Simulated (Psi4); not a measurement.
O3W, singlet, at a GFN2-xTB geometry (such geometries of metal compounds can be far from the true shape) (core potentials on W).

The Psi4 input:
```
memory 2 GB

molecule {
0 1
W     0.00000000   -0.00000000    0.00000000
O     1.55326011   -0.32437699   -0.69267094
O    -0.50238238   -0.83765245    1.42953865
O    -1.05087773    1.16202943   -0.73686771
}

set {
  basis def2-svp
}

energy('scf')
print_variables()
```

**Question.** What does this run give for the number of basis functions, nuclear repulsion energy, dipole moment?

**Answer.** 
```
Item                            Result
-------------------------  -----------
number of basis functions           74
nuclear repulsion energy   136.5762 Eh
dipole moment                   0.00 D
```
